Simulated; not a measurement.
`C[CH](C)[AlH][NH2]` + `C=N` → `C=[N][AlH][NH2]` + propane  (ligand exchange at the Al–C bond)

Calculated with an electronic-structure code (gas phase, PBE0-D4/def2-TZVP geometries, no zero-point term in ΔE). CBS: MP2 limit from def2 TZ/QZ plus the TZ coupled-cluster correction, frozen cores. This one scheme is used for every species. Functionals use def2-TZVPP. One conformer a species, not always the lowest.

CCSD(T)/CBS gives -90.2 kJ/mol.

**Question.** Another level gave -89.9 kJ/mol. Which?
A. LDA (SPW92)/def2-TZVPP
B. r2SCANh/def2-TZVPP
C. CAM-B3LYP/def2-TZVPP
D. RPA@PBE/def2-TZVPP

**Answer.** A. LDA (SPW92) -89.9, r2SCANh -98.0, CAM-B3LYP -103.4, RPA@PBE/def2-TZVPP -84.5 kJ/mol.

Largest T1 diagnostic among the species: 0.013.

The D4 term adds +6.2 kJ/mol with B3LYP and +3.6 kJ/mol with PBE0; it sums over pairs of atoms, weighted by their polarisabilities, and B3LYP, whose exchange is more repulsive, gets the larger term. Leaving LDA and LC-ωPBE aside and taking each functional with its dispersion term where it has one, the values, not all of them listed here, spread over 17.1 kJ/mol, from BHLYP-D4 to revPBE-D4.

B3LYP here is the variant with VWN-RPA as its local correlation; programs differ in this.

CCSD(T)/CBS has its own doubt, a few kJ/mol and more with outer-core shells, so smaller differences from it don't rank the levels.

Wall-clock times of runs on species here: PBE0-D4/def2-TZVP vibrational analysis (4 runs), 11 s to 3.3 min each. They ran on 2 threads of AMD EPYC 7R13 or Arm Neoverse V1 (where recorded), plus one NVIDIA H100 GPU for one of the runs. Some shared hosts and GPUs; development build.
